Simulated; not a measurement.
Several starts with the same atoms were relaxed. C3H9Ge, drawn as C[C](C)[GeH3]. Multiplicity 2 throughout.

Atoms are numbered as in this geometry, which each start damages in one way:

```xyz
13

C     -0.4378     1.5117    -0.0089
C     -0.1397     0.0580    -0.0181
C     -1.2886    -0.8789     0.1117
Ge     1.6624    -0.6025    -0.1146
H     -1.2060     1.7653    -0.7432
H     -0.8242     1.8306     0.9647
H      0.4551     2.0938    -0.2293
H     -2.1711    -0.4999    -0.4089
H     -1.0332    -1.8607    -0.2789
H     -1.5723    -1.0084     1.1632
H      1.7846    -1.9129     0.6038
H      2.1389    -0.8706    -1.5165
H      2.6320     0.3746     0.4750
```
Charge 0, spin multiplicity 2.

Method: B3LYP (VWN5)/def2-TZVP, unrestricted.

|  | start | first stationary point | final structure | point group | ΔE (kcal/mol) |
|---|---|---|---|---|---|
| A | all coordinates scaled by 0.88 | minimum | same bonds | Cs | 0.0 |
| B | every atom displaced at random, sigma 0.10 A | minimum | same bonds | Cs | 0.0 |
| C | every atom displaced at random, sigma 0.20 A | minimum | same bonds | Cs | 0.0 |
| D | every atom displaced at random, sigma 0.40 A | very flat minimum | separated C3H7Ge + H2 (closest contact H···H 3.5 Å) | C1 | 47.8 |
| E | bond C1-C2 stretched by 1.4 A | minimum | same bonds | Cs | 0.0 |
| F | bond C2-Ge4 stretched by 1.4 A | minimum | same bonds | Cs | 0.0 |
| G | positions of C3 and Ge4 exchanged | minimum | same molecule, but C3 and Ge4 have traded their three hydrogens | Cs | 0.0 |

ΔE is the electronic energy of the final structure above the lowest one found. Bonds are judged by distance (1.2 times the sum of covalent radii, 1.32 for bridging hydrogen, 1.5 where pieces are held stiffly; atoms across a flat four-ring of two O, N, S or halogen bridges, and doubly bridged s-block atoms, are not joined). These are local relaxations, not a global search.
D: Which piece holds the spin is not read from the run.
D: Distances between the pieces and their soft modes are only loosely converged.
